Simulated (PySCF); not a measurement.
Isomers of C5H7ClO2, one GFN2-xTB conformer each. Single-point energies are computed at PBE0/pcSseg-1 (PySCF, gas phase, no added dispersion term), electronic only.

```csv
SMILES,GFN2-xTB relative energy (kJ/mol)
COC1=C(Cl)OCC1,99.6
C=C(Cl)OC(=O)CC,83.4
CO[C@@H]1C[C@@H]1C(=O)Cl,133.4
C/C=C(/OC)C(=O)Cl,124.3
CO/C=C(/C)C(=O)Cl,110.1
C=C(Cl)C(=O)OCC,95.4
O=C1C[C@@H](Cl)CCO1,0.0
O=C1CO[C@H](CCl)C1,68.5
CC/C(Cl)=C\C(=O)O,55.8
COC(=O)/C(C)=C\Cl,87.5
```

Conformers: `[CH3:1][O:2][C:3]1=[C:4]([Cl:5])[O:6][CH2:7][CH2:8]1` with C1–O2–C3–C4 2°; `[CH2:1]=[C:2]([Cl:3])[O:4][C:5](=[O:6])[CH2:7][CH3:8]` with C1–C2–O4–C5 -11°, C2–O4–C5–O6 0°, O4–C5–C7–C8 156°; `[CH3:1][O:2][C@@H:3]1[CH2:4][C@@H:5]1[C:6](=[O:7])[Cl:8]` with C1–O2–C3–C4 -82°, C4–C5–C6–O7 -13°; `[CH3:1]/[CH:2]=[C:3](/[O:4][CH3:5])[C:6](=[O:7])[Cl:8]` with C2–C3–O4–C5 0°, C2–C3–C6–O7 1°; `[CH3:1][O:2]/[CH:3]=[C:4](/[CH3:5])[C:6](=[O:7])[Cl:8]` with C1–O2–C3–C4 176°, C3–C4–C6–O7 0°; `[CH2:1]=[C:2]([Cl:3])[C:4](=[O:5])[O:6][CH2:7][CH3:8]` with C1–C2–C4–O5 1°, C2–C4–O6–C7 -179°, C4–O6–C7–C8 179°; `[O:1]=[C:2]1[CH2:3][C@@H:4]([Cl:5])[CH2:6][CH2:7][O:8]1` with O1–C2–C3–C4 -132°, C2–C3–C4–Cl5 -154°, C3–C4–C6–C7 -19°, C4–C6–C7–O8 62°; `[O:1]=[C:2]1[CH2:3][O:4][C@H:5]([CH2:6][Cl:7])[CH2:8]1` with O4–C5–C6–Cl7 -73°, O1–C2–C3–O4 176°, C2–C3–O4–C5 20°, C3–O4–C5–C6 94°, O4–C5–C8–C2 25°; `[CH3:1][CH2:2]/[C:3]([Cl:4])=[CH:5]\[C:6](=[O:7])[OH:8]` with C1–C2–C3–Cl4 -69°, C3–C5–C6–O7 1°, C5–C6–O8–H 180°; `[CH3:1][O:2][C:3](=[O:4])/[C:5]([CH3:6])=[CH:7]\[Cl:8]` with C1–O2–C3–O4 0°, O2–C3–C5–C6 2°.

Q: What does PBE0/pcSseg-1 give for the same structures?

A: 
```csv
SMILES,PBE0/pcSseg-1 E (Eh),PBE0/pcSseg-1 (kJ/mol),GFN2-xTB (kJ/mol),point group
O=C1C[C@@H](Cl)CCO1,-804.80834,0.0,0.0,C1
CC/C(Cl)=C\C(=O)O,-804.80341,12.9,55.8,C1
C=C(Cl)C(=O)OCC,-804.78205,69.0,95.4,–
O=C1CO[C@H](CCl)C1,-804.78106,71.6,68.5,C1
COC(=O)/C(C)=C\Cl,-804.78030,73.6,87.5,near Cs
C=C(Cl)OC(=O)CC,-804.77795,79.8,83.4,C1
CO/C=C(/C)C(=O)Cl,-804.76761,106.9,110.1,–
C/C=C(/OC)C(=O)Cl,-804.76227,121.0,124.3,near Cs
CO[C@@H]1C[C@@H]1C(=O)Cl,-804.75387,143.0,133.4,C1
COC1=C(Cl)OCC1,-804.73484,193.0,99.6,near Cs
```

Both levels put the same isomer lowest; measured from each level's own lowest isomer, the values differ by up to 93.4 kJ/mol (COC1=C(Cl)OCC1: 99.6 against 193.0). As drawn, the lowest has a C=O bond and a C(=O)–O unit, which the highest lacks; the highest has a C=C bond outside aromatic rings, which the lowest lacks. Neighbours about 10 kJ/mol apart or less (C=C(Cl)C(=O)OCC and O=C1CO[C@H](CCl)C1; O=C1CO[C@H](CCl)C1 and COC(=O)/C(C)=C\Cl; COC(=O)/C(C)=C\Cl and C=C(Cl)OC(=O)CC) can change places with a better method, another conformer or zero-point energy.

Q: Which frontier levels, dipoles and rotational constants go with these structures?

A: 
```csv
SMILES,"HOMO (eV, PBE0/pcSseg-1)",LUMO (eV),dipole (D),"A, B, C (MHz)"
O=C1C[C@@H](Cl)CCO1,-7.94,-0.36,3.22,"3396, 1158, 942.3"
CC/C(Cl)=C\C(=O)O,-7.79,-1.61,0.34,"2632, 1057, 795.7"
C=C(Cl)C(=O)OCC,-7.79,-1.59,0.80,"2711, 1141, 811.4"
O=C1CO[C@H](CCl)C1,-7.36,-0.78,3.30,"2449, 1523, 1243"
COC(=O)/C(C)=C\Cl,-7.44,-1.38,2.95,"2956, 1132, 827.0"
C=C(Cl)OC(=O)CC,-7.46,-0.70,1.44,"4106, 853.1, 721.1"
CO/C=C(/C)C(=O)Cl,-7.14,-1.57,5.81,"3604, 967.5, 770.3"
C/C=C(/OC)C(=O)Cl,-7.17,-1.88,4.40,"1999, 1569, 888.8"
CO[C@@H]1C[C@@H]1C(=O)Cl,-7.83,-0.91,4.48,"3492, 959.7, 912.1"
COC1=C(Cl)OCC1,-5.70,1.02,1.75,"2136, 1756, 981.5"
```

Q: As an exercise, what shares would exp(−E/RT) give at 2000 K from these electronic energies alone (no entropy, no degeneracies)?

A: RT = 16.629 kJ/mol: O=C1C[C@@H](Cl)CCO1 66.2 %, CC/C(Cl)=C\C(=O)O 30.4 %, C=C(Cl)C(=O)OCC 1.0 %, O=C1CO[C@H](CCl)C1 0.9 %, COC(=O)/C(C)=C\Cl 0.8 %, C=C(Cl)OC(=O)CC 0.5 %, CO/C=C(/C)C(=O)Cl 0.1 %, C/C=C(/OC)C(=O)Cl under 0.1 %, CO[C@@H]1C[C@@H]1C(=O)Cl under 0.1 %, COC1=C(Cl)OCC1 under 0.1 %.

Cost: 10 timed runs behind this (PBE0/pcSseg-1 NMR shielding; inputs of 15 atoms) needed 22 to 95 s of wall time each (median 35 s), on one thread of various Arm Neoverse processors (where recorded). Some hosts were shared with other jobs.
